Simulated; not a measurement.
The astatine ion At+, configuration [Hg] 6p4 (the NIST ground configuration). Calculated with a radial shooting solver on a logarithmic mesh with Libxc functionals: scalar-relativistic Kohn-Sham, SCAN, spin-unpolarised, spherical densities, finite nucleus; meta-GGA in the generalised Kohn-Sham scheme; Fermi nuclear charge, rms radius 5.5391 fm.

Unscreened Slater integrals over Kohn-Sham orbitals (eV).

integral,value
"F0(6p,6p)",9.9615
"F2(6p,6p)",5.4061
"F0(6p,6s)",11.017
"G1(6p,6s)",6.8042
"F0(6p,5d)",12.299
"F2(6p,5d)",3.8421
"G1(6p,5d)",1.3318
"G3(6p,5d)",1.1753
"F0(6p,5p)",12.595
"F2(6p,5p)",3.0388
"G0(6p,5p)",0.50569
"G2(6p,5p)",0.68866
"F0(6s,6s)",12.665
"F0(6s,5d)",15.041
"G2(6s,5d)",2.8635
"F0(6s,5p)",15.579
"G1(6s,5p)",1.2159
"F0(5d,5d)",21.901
"F2(5d,5d)",11.525
"F4(5d,5d)",7.7533
"F0(5d,5p)",24.118
"F2(5d,5p)",12.382
"G1(5d,5p)",15.239
"G3(5d,5p)",9.5367
"F0(5p,5p)",27.318
"F2(5p,5p)",14.770

Derived for the open shells (J is the average intra-shell exchange parameter used in DFT+U). 6p: J = F2/5 = 1.081 eV.

Cost: the run behind this took 0.16 s (wall time) on one thread (processor not recorded).
